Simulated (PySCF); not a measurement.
## Relativistic effects on the NMR shieldings of `[Br][Be][Br]`, BeBr2

Geometry:
| atom | x (Å) | y (Å) | z (Å) |
| --- | --- | --- | --- |
| Be1 | 0.001 | 0.001 | 0.000 |
| Br2 | -0.017 | -0.021 | 1.947 |
| Br3 | 0.016 | 0.020 | -1.947 |

[PySCF 2.14 with density-fitted X2C routines: GIAO shieldings; PBE0/pcJ-1 (dyall-v2z on Br), isolated molecule, finite nuclei, GFN2-xTB geometry] The geometry comes from tight binding, so the shape of the complex may be an artefact.

Equivalent atoms are averaged.

Isotropic shieldings, non-relativistic:
```tsv
atoms	σ (ppm)
Br2/Br3	2714
Be1	89.5
```

Question: How do these values change with scalar relativity and with spin–orbit coupling?

Answer: 
```tsv
atoms	place against the nearest atom past Zn	scalar change	spin change	σ, full (ppm)
Br2/Br3	itself	+23	+282	3019
Be1	bonded	0.0	+5.4	94.9
```

Scalar change: spin-free X2C less non-relativistic. Spin change: spin–orbit X2C less spin-free X2C; at a heavy nucleus it also holds the spin-dependent field terms, which shield all compounds of the element alike (a few ppm at F already).

Question: How much does spin–orbit coupling lower the total energy, and what happens to the HOMO–LUMO gap?

Answer: With screened-nuclear spin–orbit coupling the energy falls by 4.2 eV, nearly all of it in the cores of the heavy atoms; the gap goes from 8.44 to 8.27 eV.

Time and hardware: 3 timed runs behind this (PBE0/pcJ-1 Br:dyall-v2z NMR shielding; inputs of 3 atoms) took 11 to 44 s of wall time each, on one thread of Arm Neoverse V2. The hosts were shared, so the times are rough.
